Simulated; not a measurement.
Sg II, configuration [Rn] 5f14 6d3 7s2 (the NIST ground configuration). Method: Dirac Kohn-Sham, PBE, spin-unpolarised, spherical densities, finite nucleus; open shells fill j = l - 1/2 first; Fermi nuclear charge, rms radius 5.97 fm; computed with a radial shooting solver on a logarithmic mesh with Libxc functionals. Some entries of the table are withheld. Estimate them.

orbital  occ.  eigenvalue (eV)  <r> (bohr)
1s1/2       2        -165124.4     0.01088
2s1/2       2        -32679.61     0.04470
2p1/2       2        -31748.78     0.03523
2p3/2       4        -23778.09     0.04757
3s1/2       2        -8616.490      0.1176
3p1/2       2        -8171.062      0.1093
3p3/2       4        -6268.436      0.1313
3d3/2       4        -5570.185      0.1122
3d5/2       6        -5223.333      0.1184
4s1/2       2        -2381.936         (1)
4p1/2       2        -2168.776      0.2488
4p3/2       4        -1639.021      0.2898
4d3/2       4        -1305.286      0.2820
4d5/2       6        -1214.984      0.2933
4f5/2       6        -775.6250      0.2738
4f7/2       8        -749.7139      0.2791
5s1/2       2              (2)      0.5067
5p1/2       2        -491.3409      0.5181
5p3/2       4        -346.9959      0.6018
5d3/2       4        -212.9982      0.6470
5d5/2       6        -192.0238      0.6741
6s1/2       2         -98.2172       1.084
6p1/2       2         -68.4680         (3)
6p3/2       4         -43.3777         (4)
5f5/2       6         -39.6719      0.8528
5f7/2       8         -35.9739      0.8769
7s1/2       2         -13.9303       2.815
6d3/2       3         -12.3941       2.096
6d5/2       0         -10.8389       2.254
7p1/2       0          -8.5173       3.451
7p3/2       0          -6.2910       4.224

Answer. 
(1) 4s1/2 <r> (bohr): 0.2528
(2) 5s1/2 eigenvalue (eV): -583.1561
(3) 6p1/2 <r> (bohr): 1.182
(4) 6p3/2 <r> (bohr): 1.441

Timing: the run behind this needed 0.17 s of wall time on one thread (processor not recorded).
